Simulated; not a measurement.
Program: an electronic-structure code. Geometries: PBE0-D4/def2-TZVP. ΔE: electronic, gas phase. CCSD(T)/CBS adds triple-zeta CCSD(T) − MP2 to the extrapolated MP2 energy (def2 sets, frozen cores). This one scheme is used for every species. DFT in def2-TZVPP. One conformer a species, not always the lowest.

`C[NH][AlH][SiH3]` → `[AlH2][SiH3]` + `C=N`  (β-hydride elimination)

`C[NH][AlH][SiH3]`:

Cartesian coordinates in Å:
```
C 0.388 -0.772 1.718
N 0.693 0.541 1.192
Al 0.328 1.236 -0.394
Si -0.872 -0.131 -2.039
H 1.291 -1.332 1.987
H -0.252 -0.726 2.607
H -0.145 -1.360 0.966
H 1.187 1.108 1.866
H 0.817 2.727 -0.635
H -1.202 -1.498 -1.540
H -0.073 -0.302 -3.287
H -2.159 0.510 -2.440
```

`[AlH2][SiH3]`:

```xyz
7

Al   -0.052    0.549    1.295
Si    0.033   -0.431   -0.956
H    -0.418   -0.326    2.569
H     0.263    2.095    1.490
H    -0.925    0.261   -1.866
H     1.392   -0.264   -1.551
H    -0.293   -1.884   -0.981
```

`C=N`:

```xyz
5

C    -0.281   -0.001   -0.271
N     0.136   -0.146    0.910
H     0.345    0.276   -1.127
H    -1.341   -0.160   -0.478
H     1.140    0.030    0.967
```

CCSD(T)/CBS gives +227.5 kJ/mol.

(1) Another level gave +237.8 kJ/mol. Which?
A. r2SCAN-D4/def2-TZVPP
B. BLYP/def2-TZVPP
C. revPBE-D4/def2-TZVPP
D. BLYP-D4/def2-TZVPP

Largest T1 diagnostic among the species: 0.013.

Results:

(1) A. r2SCAN-D4 237.8, revPBE-D4 221.1, BLYP-D4 211.8, BLYP 194.9 kJ/mol.

The D4 term adds +13.0 kJ/mol with B3LYP and +7.3 kJ/mol with PBE0; it sums over pairs of atoms, weighted by their polarisabilities, and B3LYP, whose exchange is more repulsive, gets the larger term. Leaving LDA and LC-ωPBE aside and taking each functional with its dispersion term where it has one, the values, not all of them listed here, spread over 32.7 kJ/mol, from BLYP-D4 to r2SCAN0-D4. LDA lies +50.2 kJ/mol from PBE without D4. In def2-TZVPP, CCSD(T) changes the Hartree–Fock value by +26.8 kJ/mol (the triples alone add +1.1 kJ/mol) and MP2 changes it by +42.1 kJ/mol.

CCSD(T)/CBS has its own doubt, a few kJ/mol and more with outer-core shells, so smaller differences from it don't rank the levels.

B3LYP here is the variant with VWN-RPA as its local correlation; programs differ in this.

Wall times of runs on species here (5 to 12 atoms): revPBE-D4/def2-TZVPP single point (3 runs), 1.1 to 1.6 s each; PBE-D4/def2-TZVPP single point (3 runs), 1.2 to 1.9 s each; LC-wPBE/def2-TZVPP single point (2 runs), 1.9 to 2.3 s each; r2SCAN-D4/def2-TZVPP single point (3 runs), 2.2 to 3.5 s each; PBE0-D4/def2-TZVP relaxation (3 runs), 5.5 to 68 s each; PBE0-D4/def2-TZVP vibrational analysis (3 runs), 11 s to 2.3 min each. They ran on 2 to 4 threads of Intel Xeon Platinum 8375C (where recorded). Some hosts were shared, and the program was a development build.
